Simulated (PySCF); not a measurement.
This PySCF input asks for the NMR shieldings of SMILES O[B](O)[GeH]1[CH2]CCC[CH2]1, C5H13BGeO2; the geometry comes from PBE0-D3(BJ)/def2-SVP.

```python
import basis_set_exchange as bse
import numpy as np
from pyscf import gto, dft
from pyscf.prop import nmr

atoms = """
O     1.738502   -0.010056   -1.967851
B     2.293270   -0.089165   -0.721971
O     3.629421   -0.234359   -0.506809
Ge    0.988682    0.017754    0.890029
C    -0.219214    1.564518    0.695193
C    -1.230589    1.307745   -0.423343
C    -2.074463    0.046365   -0.232420
C    -1.299012   -1.270505   -0.299532
C    -0.301205   -1.473068    0.842243
H     2.362945   -0.063209   -2.702302
H     4.170558   -0.274479   -1.305008
H     1.728451    0.063543    2.247150
H     0.353705    2.485761    0.504987
H    -0.741586    1.708968    1.656751
H    -0.698716    1.233037   -1.388803
H    -1.907456    2.175581   -0.515754
H    -2.603871    0.106293    0.737366
H    -2.861338    0.029756   -1.004673
H    -0.766105   -1.316426   -1.266881
H    -2.020430   -2.106476   -0.311745
H    -0.828974   -1.495130    1.811847
H     0.220429   -2.437996    0.744072
"""
names = dict.fromkeys(["O", "B", "Ge", "C", "H"], "pcSseg-1")
basis = {el: gto.basis.parse(bse.get_basis(n, elements=[el], fmt="nwchem")) for el, n in names.items()}
mol = gto.M(atom=atoms, basis=basis, charge=0, verbose=0)
mf = dft.RKS(mol, xc="GGA_XC_KT2")
mf.grids.level = 2
mf.grids.alignment = dft.numint.BLKSIZE   # the property module wants whole blocks of grid points
mf.conv_tol = 1e-9
mf.kernel()

calc = nmr.RKS(mf)   # GIAO
sigma = calc.kernel()   # uncoupled for a functional without exact exchange
for i, s in enumerate(sigma):   # ppm
    print("%2d %-2s %9.2f" % (i, mol.atom_pure_symbol(i), np.trace(s) / 3))
```

**Question.** Give the expected output.

**Answer.** 
```
 0 O     181.35
 1 B      71.30
 2 O     181.01
 3 Ge   1521.36
 4 C     167.73
 5 C     153.07
 6 C     148.63
 7 C     152.85
 8 C     167.77
 9 H      27.73
10 H      27.77
11 H      27.33
12 H      30.01
13 H      30.22
14 H      29.24
15 H      29.14
16 H      29.99
17 H      29.47
18 H      29.34
19 H      29.12
20 H      30.18
21 H      30.01
```

These numbers come from an equivalent density-fitted implementation of the same equations, which agrees with the script to about 0.01 ppm for H and up to a few tenths of a ppm for heavy atoms, so last digits may differ.

**Question.** Turn these shieldings into chemical shifts. Chemical shifts δ = σref − σ; $^{17}$O (σref 330.66) vs H2O; $^{11}$B (σref 99.90) vs BF3·OEt2; $^{73}$Ge (σref 1323.40) vs GeMe4; TMS for $^{13}$C (σref 183.22) and $^{1}$H (σref 31.18), all at this level.

**Answer.** Averaging equivalent atoms: O 0/2: 149.5; B 1: 28.6; Ge 3: -198; C 6: 34.6; C 5/7: 30.3; C 4/8: 15.5; H 11: 3.85; H 9/10: 3.43; H 15/19: 2.05; H 14/18: 1.89; H 17: 1.71; H 16: 1.19; H 12/21: 1.17; H 13/20: 0.98 ppm. Experimental scales use liquid or dissolved standards, which lie at an offset from isolated H2O (liquid H2O: subtract about 36 ppm).

Relativistic effects, spin–orbit coupling among them, are left out; they matter for Ge and for the light atoms bonded to it.

Size and cost of the density-fitted run: 242 basis functions, 73 s wall time on 1 thread of an Arm Neoverse V1, shared host; peak memory 1.1 GiB.
